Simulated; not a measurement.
Ds, 110 electrons, occupied as [Rn] 5f14 6d9 7s1 (a chosen configuration; the ground configuration is not known). All-electron calculation, scalar-relativistic Kohn-Sham, r2SCAN, spin-polarised, spherical densities, finite nucleus; open shells are filled with parallel spins first (spin-orbit coupling, left out, can overturn this in heavy ions); meta-GGA in the generalised Kohn-Sham scheme; Fermi nuclear charge, rms radius 6.05 fm (estimated from 0.836 A^(1/3) + 0.57 fm). Program: a radial shooting solver on a logarithmic mesh with Libxc functionals.

Local quantities along the radius. ELF = 1/(1 + alpha^2) is the electron localisation function; alpha = (tau - tau_W)/tau_unif compares the Pauli kinetic energy density with that of the uniform gas (summed over spins). tau is taken from the large components.

```
   r/bohr * ELF (the largest magnitude, 1, reaches the edge; | marks zero)
 0.001168 |                                                      *
 0.001371 |                                                      *
 0.001609 |                                                      *
 0.001873 |                                                      *
 0.002198 |                                                      *
 0.002559 |                                                      *
 0.003003 |                                                      *
 0.003496 |                                                      *
 0.004102 |                                                     *
 0.004814 |                                                     *
 0.005604 |                                                   *
 0.006577 |                                                 *
 0.007656 |                                            *
 0.008985 |                                   *
  0.01046 |                          *
  0.01227 |                   *
   0.0144 |                 *
  0.01677 |                    *
  0.01968 |                           *
  0.02291 |                                  *
  0.02688 |                                       *
   0.0313 |                                        *
  0.03673 |                                      *
   0.0431 |                              *
  0.05018 |                     *
  0.05888 |                  *
  0.06855 |                       *
  0.08044 |                                *
  0.09365 |                                     *
   0.1099 |                                   *
    0.129 |                         *
   0.1501 |                  *
   0.1762 |                      *
   0.2051 |                                 *
   0.2407 |                                      *
   0.2802 |                                  *
   0.3288 |                     *
   0.3859 |               *
   0.4492 |                        *
   0.5272 |                                  *
   0.6137 |                                  *
   0.7202 |                            *
   0.8384 |                        *
   0.9839 |                        *
    1.155 |                           *
    1.344 |                             *
    1.577 |                            *
    1.836 |                         *
    2.155 |                      *
    2.509 |                    *
    2.944 |                *
    3.455 |          *
    4.022 |     *
     4.72 | *
    5.495 |*
    6.448 *
    7.507 *
    8.809 *
```

On this mesh the ELF has minima near r = 0.014, 0.059, 0.15, 0.39, 0.84 bohr, which separate the shells, and maxima near 0.031 (0.75), 0.094 (0.69), 0.24 (0.71), 0.53 (0.64), 1.3 (0.54).

Time and hardware: the run behind this took 0.41 s (wall time) on one thread (processor not recorded).
